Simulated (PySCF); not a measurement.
Al(H)2(F)(HNMe2) (C₂H₉AlFN), SMILES CNC.[F][AlH2] (of its parts, which are bonded in the computed structure), neutral, multiplicity 1. Atoms are numbered in the order given.

```xyz
14

Al     1.0240     0.6768     0.2739
H      2.1088    -0.1483     1.1131
H      1.3209     1.1884    -1.2130
F      0.0235     1.6894     1.1976
C      0.1446    -1.8249    -0.9645
N     -0.3701    -0.7831    -0.0734
C     -1.6273    -0.1855    -0.5361
H     -0.5895    -2.6327    -1.1175
H      0.3874    -1.3746    -1.9375
H      1.0667    -2.2453    -0.5394
H     -0.5265    -1.1924     0.8504
H     -2.4182    -0.9431    -0.6610
H     -1.4478     0.3082    -1.5021
H     -1.9391     0.5802     0.1856
```

The structure is a stationary point at PBE0-D3(BJ)/def2-SVP.

Calculation: PBE0/pcSseg-1 in PySCF.

GIAO shieldings, no solvent; atoms listed in one row are averaged. δ = σ(ref) − σ: ¹H against TMS (σ = 31.56 ppm); ¹⁹F against CFCl3 (σ = 167.2 ppm); ¹³C against TMS (σ = 186.3 ppm); ¹⁵N against NH3 (σ = 267.4 ppm), references at their B3LYP-D3(BJ)/def2-TZVP geometries, non-relativistic.

| nucleus | atoms | count | δ (ppm) |
|---|---|---|---|
| ¹H | H2 | 1 | 4.26 |
| ¹H | H3 | 1 | 4.08 |
| ¹H | H12, H13, H14 | 3 | 2.91 |
| ¹H | H8, H9, H10 | 3 | 2.72 |
| ¹H | H11 | 1 | 1.69 |
| ¹⁹F | F4 | 1 | -209.9 |
| ¹³C | C7 | 1 | 39.3 |
| ¹³C | C5 | 1 | 36.4 |
| ¹⁵N | N6 | 1 | 46.9 |
